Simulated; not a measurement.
All-electron atom: Bh in [Rn] 5f14 6d5.5 7s1.5 (fractional occupations, a model configuration). Calculated with a radial shooting solver on a logarithmic mesh with Libxc functionals: scalar-relativistic Kohn-Sham, SCAN, spin-polarised, spherical densities, finite nucleus; open shells are filled with parallel spins first (spin-orbit coupling, left out, can overturn this in heavy ions); meta-GGA in the generalised Kohn-Sham scheme; Fermi nuclear charge, rms radius 5.97 fm (estimated from 0.836 A^(1/3) + 0.57 fm).

Radial electron density D(r) = 4 pi r^2 rho(r):

| r (bohr) | D(r) (e/bohr) | spin D(r) |
|---|---|---|
| 0.0006463 | 31.83 | 0.000430 |
| 0.000883 | 45.08 | 0.000597 |
| 0.001216 | 62.91 | 0.000809 |
| 0.001661 | 84.58 | 0.00104 |
| 0.002288 | 110.1 | 0.00126 |
| 0.00315 | 136.0 | 0.00139 |
| 0.004304 | 156.1 | 0.00129 |
| 0.005927 | 164.7 | 0.000862 |
| 0.008097 | 158.1 | 0.000186 |
| 0.01115 | 143.6 | -0.000249 |
| 0.01523 | 142.5 | 0.000810 |
| 0.02098 | 173.0 | 0.00575 |
| 0.02889 | 214.3 | 0.0191 |
| 0.03947 | 212.9 | 0.0481 |
| 0.05436 | 177.6 | 0.0966 |
| 0.07426 | 192.3 | 0.116 |
| 0.1023 | 217.0 | 0.0304 |
| 0.1408 | 160.5 | -0.0106 |
| 0.1924 | 154.9 | 0.164 |
| 0.2649 | 154.3 | 0.102 |
| 0.362 | 79.81 | 0.0572 |
| 0.4985 | 65.44 | 0.419 |
| 0.6865 | 53.93 | 0.0242 |
| 0.9378 | 29.59 | 0.320 |
| 1.291 | 15.52 | 1.91 |
| 1.764 | 7.166 | 2.63 |
| 2.43 | 3.119 | 1.89 |
| 3.319 | 1.270 | 0.794 |
| 4.571 | 0.3151 | 0.166 |
| 6.295 | 0.03722 | 0.0133 |
| 8.6 | 0.002014 | 0.000231 |

D(r) has 5 maxima, at r = 0.00602, 0.0336, 0.0967, 0.229, 0.531 bohr, and minima at 0.0133, 0.0594, 0.165, 0.446 bohr, inside which lie 1.78, 10.57, 30.20, 62.92 electrons.

The run behind this took 0.33 s on one thread (processor not recorded).
